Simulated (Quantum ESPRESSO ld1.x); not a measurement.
ld1.x (Quantum ESPRESSO 7.5) input

```
 &input
    atom='Pa',
    iswitch=1,
    rel=1,
    lsd=1,
    dft='SLA-VWN',
    config='[Xe] 4f14 5d9',
    verbosity='high',
    prefix='ld1',
    max_out_wfc=37,
    file_charge='ld1.rho',
 /
```

Command: `OMP_NUM_THREADS=1 ld1.x < ld1.in > ld1.out`

It prints:

```
     Program LD1 v.7.5 starts

     --------------------------- All-electron run ----------------------------

     scalar relativistic calculation

     atomic number is 91.00
     dft =SLA-VWN   lsd =1 sic =0 latt =0  beta=0.20 tr2=1.0E-14
     Exchange-correlation= SLA-VWN
                           (   1   2   0   0   0   0   0)
     mesh =2141 r(mesh) = 100.39782 a.u. xmin = -8.00 dx = 0.00800
     1 Ry =  13.60569312 eV, c = 137.03599908

     n l     nl                  e(Ry)          e(Ha)          e(eV)
     1 0     1S 1( 1.00)   -8320.512490662   -4160.256245331-113206.3395740
     2 0     2S 1( 1.00)   -1563.289315596    -781.644657798 -21269.6346905
     2 1     2P 1( 3.00)   -1306.155632903    -653.077816451 -17771.1527121
     3 0     3S 1( 1.00)    -405.920264255    -202.960132128  -5522.8265479
     3 1     3P 1( 3.00)    -334.379916172    -167.189958086  -4549.4705259
     4 0     4S 1( 1.00)    -115.189891123     -57.594945561  -1567.2383095
     4 1     4P 1( 3.00)     -91.791903625     -45.895951813  -1248.8924719
     3 2     3D 1( 5.00)    -271.388387268    -135.694193634  -3692.4271143
     5 0     5S 1( 1.00)     -38.098917479     -19.049458740   -518.3621795
     5 1     5P 1( 3.00)     -30.723393146     -15.361696573   -418.0130588
     4 2     4D 1( 5.00)     -67.952353561     -33.976176780   -924.5388695
     4 3     4F 1( 7.00)     -42.550732528     -21.275366264   -578.9322089
     5 2     5D 1( 5.00)     -22.761078339     -11.380539169   -309.6802470
     1 0     1S 2( 1.00)   -8320.511848184   -4160.255924092-113206.3308326
     2 0     2S 2( 1.00)   -1563.273837670    -781.636918835 -21269.4241025
     2 1     2P 2( 3.00)   -1306.142026941    -653.071013470 -17770.9675936
     3 0     3S 2( 1.00)    -405.911544326    -202.955772163  -5522.7079072
     3 1     3P 2( 3.00)    -334.370762519    -167.185381259  -4549.3459841
     4 0     4S 2( 1.00)    -115.174296858     -57.587148429  -1567.0261387
     4 1     4P 2( 3.00)     -91.776265021     -45.888132511  -1248.6796979
     3 2     3D 2( 5.00)    -271.375881031    -135.687940515  -3692.2569583
     5 0     5S 2( 1.00)     -38.033372542     -19.016686271   -517.4703952
     5 1     5P 2( 3.00)     -30.650791948     -15.325395974   -417.0252692
     4 2     4D 2( 5.00)     -67.934305626     -33.967152813   -924.2933149
     4 3     4F 2( 7.00)     -42.531419023     -21.265709511   -578.6694353
     5 2     5D 2( 4.00)     -22.686905375     -11.343452688   -308.6710724

     final scf error:  2.8E-15 reached in  29 iterations

     Etot =  -54276.347374 Ry,  -27138.173687 Ha, -738467.326213 eV
     Total magnetization:    1.00 Bohr mag.

     Ekin =   63622.769540 Ry,   31811.384770 Ha,  865631.877998 eV
     Encl = -135926.105946 Ry,  -67963.052973 Ha,-1849368.884910 eV
     Eh   =   18908.447339 Ry,    9454.223670 Ha,  257262.531928 eV
     Exc  =    -881.458307 Ry,    -440.729154 Ha,  -11992.851229 eV

     normalization and overlap integrals

     s(1S/1S) =  1.000000  <r> =   0.0139  <r2> =    0.0003  r(max) =   0.0083
     s(1S/2S) = -0.052714
     s(1S/3S) = -0.023055
     s(1S/4S) = -0.011705
     s(1S/5S) = -0.005922
     s(2S/2S) =  1.000000  <r> =   0.0582  <r2> =    0.0040  r(max) =   0.0491
     s(2S/3S) = -0.015159
     s(2S/4S) = -0.007316
     s(2S/5S) = -0.003658
     s(2P/2P) =  1.000000  <r> =   0.0541  <r2> =    0.0036  r(max) =   0.0418
     s(2P/3P) = -0.011455
     s(2P/4P) = -0.005270
     s(2P/5P) = -0.002545
     s(3S/3S) =  1.000000  <r> =   0.1503  <r2> =    0.0259  r(max) =   0.1388
     s(3S/4S) = -0.005429
     s(3S/5S) = -0.002607
     s(3P/3P) =  1.000000  <r> =   0.1543  <r2> =    0.0276  r(max) =   0.1410
     s(3P/4P) = -0.004465
     s(3P/5P) = -0.002072
     s(4S/4S) =  1.000000  <r> =   0.3257  <r2> =    0.1197  r(max) =   0.3089
     s(4S/5S) = -0.001904
     s(4P/4P) =  1.000000  <r> =   0.3505  <r2> =    0.1394  r(max) =   0.3293
     s(4P/5P) = -0.001546
     s(3D/3D) =  1.000000  <r> =   0.1403  <r2> =    0.0230  r(max) =   0.1155
     s(3D/4D) = -0.003286
     s(3D/5D) = -0.001390
     s(5S/5S) =  1.000000  <r> =   0.6737  <r2> =    0.5064  r(max) =   0.6448
     s(5P/5P) =  1.000000  <r> =   0.7513  <r2> =    0.6315  r(max) =   0.7097
     s(4D/4D) =  1.000000  <r> =   0.3637  <r2> =    0.1522  r(max) =   0.3346
     s(4D/5D) = -0.001156
     s(4F/4F) =  1.000000  <r> =   0.3607  <r2> =    0.1523  r(max) =   0.2897
     s(5D/5D) =  1.000000  <r> =   0.8573  <r2> =    0.8272  r(max) =   0.8002
     s(1S/1S) =  1.000000  <r> =   0.0139  <r2> =    0.0003  r(max) =   0.0083
     s(1S/2S) = -0.052714
     s(1S/3S) = -0.023055
     s(1S/4S) = -0.011704
     s(1S/5S) = -0.005927
     s(2S/2S) =  1.000000  <r> =   0.0582  <r2> =    0.0040  r(max) =   0.0491
     s(2S/3S) = -0.015159
     s(2S/4S) = -0.007316
     s(2S/5S) = -0.003661
     s(2P/2P) =  1.000000  <r> =   0.0541  <r2> =    0.0036  r(max) =   0.0418
     s(2P/3P) = -0.011456
     s(2P/4P) = -0.005270
     s(2P/5P) = -0.002547
     s(3S/3S) =  1.000000  <r> =   0.1503  <r2> =    0.0259  r(max) =   0.1388
     s(3S/4S) = -0.005429
     s(3S/5S) = -0.002610
     s(3P/3P) =  1.000000  <r> =   0.1543  <r2> =    0.0276  r(max) =   0.1410
     s(3P/4P) = -0.004465
     s(3P/5P) = -0.002073
     s(4S/4S) =  1.000000  <r> =   0.3257  <r2> =    0.1197  r(max) =   0.3089
     s(4S/5S) = -0.001905
     s(4P/4P) =  1.000000  <r> =   0.3505  <r2> =    0.1394  r(max) =   0.3293
     s(4P/5P) = -0.001547
     s(3D/3D) =  1.000000  <r> =   0.1403  <r2> =    0.0230  r(max) =   0.1155
     s(3D/4D) = -0.003286
     s(3D/5D) = -0.001390
     s(5S/5S) =  1.000000  <r> =   0.6734  <r2> =    0.5060  r(max) =   0.6396
     s(5P/5P) =  1.000000  <r> =   0.7511  <r2> =    0.6313  r(max) =   0.7097
     s(4D/4D) =  1.000000  <r> =   0.3637  <r2> =    0.1521  r(max) =   0.3346
     s(4D/5D) = -0.001156
     s(4F/4F) =  1.000000  <r> =   0.3606  <r2> =    0.1522  r(max) =   0.2897
     s(5D/5D) =  1.000000  <r> =   0.8575  <r2> =    0.8279  r(max) =   0.7939

     ------------------------ End of All-electron run ------------------------
```

Run on one thread of a shared host, so times are rough (Intel(R) Xeon(R) Processor @ 2.60GHz): 0.8 s of CPU time, 0.85 s wall, 29 iterations on 2141 mesh points.
